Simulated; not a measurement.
Reactions of `[SiH3]CSSS`.

Computed with an electronic-structure code on PBE0-D4/def2-TZVP structures; ΔE is electronic, products minus reactants. CCSD(T)/CBS is the MP2 limit (def2-TZVPP, def2-QZVPP) plus CCSD(T) − MP2 in def2-TZVPP, frozen cores. This one scheme is used for every species, atoms too. DFT in def2-TZVPP. Open shells (•) are unrestricted, without spin–orbit coupling. Spin–orbit coupling would lower the free atoms: a little for C, S, Si. Elements past krypton have def2 core potentials. For Se, Sn outer-core shells are correlated without core-valence functions, so the limit isn't a true one: a few kJ/mol of doubt a bond, and 10 to 20 or more in all where bonds break to atoms. Scalar relativity is left out up to krypton. One conformer a species, not always the lowest. Close contacts that the SMILES don't draw, and that count in the energies: S···Si 2.66 Å in `C1[SiH2]SS1`; S···Si 2.66 Å in `[SiH3][SiH]1CSS1`.

```
                                                  reaction  PBE0-D4 (kJ/mol)  r2SCAN-D4 (kJ/mol)  HF/CBS(def2) (kJ/mol)  CCSD(T)/CBS(def2) (kJ/mol)
   `[SiH3]CSSS` + `ClB[SeH]` → `[SiH3]B(Cl)[SeH]` + `CSSS`                -2                  -1                      6                           3
  `[SiH3]CSSS` + `[OH][SnH3]` → `[SiH3]C[O][SnH3]` + `SSS`                72                  71                     51                          72
                         `[SiH3]CSSS` + H₂ → `CSSS` + SiH₄               -29                 -28                    -61                         -27
       `[SiH3]CSSS` + `OB(S)Cl` → `[SiH3]OB(S)Cl` + `CSSS`               -82                 -89                   -119                         -91
                     `[SiH3]CSSS` → C• + 6 H• + 3 S• + Si•              3403                3417                   2370                        3396
               `[SiH3]CSSS` + `OCS` → `[SiH3]OCS` + `CSSS`               -88                 -96                   -120                         -94
                               `[SiH3]CSSS` → `SC[SiH2]SS`               -56                 -52                    -78                         -62
         `[SiH3]CSSS` + `OC(F)F` → `FC(F)O[SiH3]` + `CSSS`               -78                 -87                   -113                         -86
               `[SiH3]CSSS` + `NCF` → `FCNC[SiH3]` + `SSS`                45                  45                     29                          45
`[SiH3]CSSS` + `C1[SiH2]SS1` → `[SiH3][SiH]1CSS1` + `CSSS`               -22                 -17                     -8                         -11
```

Largest T1 diagnostic: 0.014, for `SSS`.

Wall times of runs on species here (2 to 13 atoms): PBE0-D4/def2-TZVPP single point (20 runs), 0.05 to 5.5 s each; r2SCAN-D4/def2-TZVPP single point (20 runs), 0.2 to 7.5 s each; CCSD(T)/def2-QZVPP single point (3 runs), 0.15 s to 1.9 min each; PBE0-D4/def2-TZVP relaxation (20 runs), 0.15 to 75 s each; CCSD(T)/def2-TZVPP single point (20 runs), 0.1 s to 5.3 min each; PBE0-D4/def2-TZVP vibrational analysis (15 runs), 0.15 s to 6.8 min each. They ran on 2 to 4 threads of various AMD EPYC, Arm Neoverse and Intel Xeon processors (where recorded). Some hosts were shared, so the times are rough. The program was a development build.
